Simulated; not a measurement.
Consider the ligand exchange at the In–O bond: `N#C[O][InH][F]` + CH₃NH₂ → `C[NH][InH][F]` + `N#CO`.

Program: an electronic-structure code. Geometries: PBE0-D4/def2-TZVP. ΔE: electronic, gas phase. CCSD(T)/CBS adds triple-zeta CCSD(T) − MP2 to the extrapolated MP2 energy (def2 sets, frozen cores). This one scheme is used for every species. DFT in def2-TZVPP. Elements past krypton have def2 core potentials. For In outer-core shells are correlated without core-valence functions, which leaves a few kJ/mol of doubt a bond. Each species was taken in one conformer, which may not be the lowest.

**Question.** Is it downhill or uphill in electronic energy at CCSD(T)/CBS, and by how much? (Estimate.)

**Answer.** The calculation gave: Uphill: ΔE = +0.49 eV.

**Question.** What do these levels give: r2SCAN, BHLYP, CCSD/def2-SVP, CCSD(T)/def2-SVP, SCS-MP2/def2-TZVPP, CCSD/CBS(def2)? (Best estimate.)

**Answer.** Computed: r2SCAN 0.57, BHLYP 0.60, CCSD/def2-SVP 0.56, CCSD(T)/def2-SVP 0.54, SCS-MP2/def2-TZVPP 0.52, CCSD/CBS(def2) 0.50 eV.

**Question.** What do rigid-rotor, harmonic-oscillator terms from PBE0-D4/def2-TZVP frequencies (298.15 K, 1 bar) make of the CCSD(T)/CBS value? (Estimate.)

**Answer.** The calculation gave: ΔZPE = -0.03 eV, ΔH = +0.46 eV, ΔS = -4 J/(mol·K), ΔG = +0.47 eV.

Largest T1 diagnostic among the species: 0.017.

In def2-TZVPP, CCSD(T) changes the Hartree–Fock value by −0.23 eV (the triples alone add −0.01 eV) and MP2 changes it by −0.25 eV. At CCSD(T), def2-SVP lies +0.05 eV from the extrapolated value and def2-TZVPP +0.01 eV.

Wall times of runs on species here (4 to 9 atoms): PBE0-D4/def2-TZVPP single point (4 runs), 1.1 to 3.5 s each; CCSD(T)/def2-SVP single point (4 runs), 0.6 to 8 s each; CCSD(T)/def2-TZVPP single point (4 runs), 6.6 s to 2.7 min each; PBE0-D4/def2-TZVP vibrational analysis (4 runs), 22 s to 2.2 min each. They ran on 2 to 4 threads of AMD EPYC 7R13 or Arm Neoverse V1 (where recorded). Some hosts were shared, so the times are rough. The program was a development build.
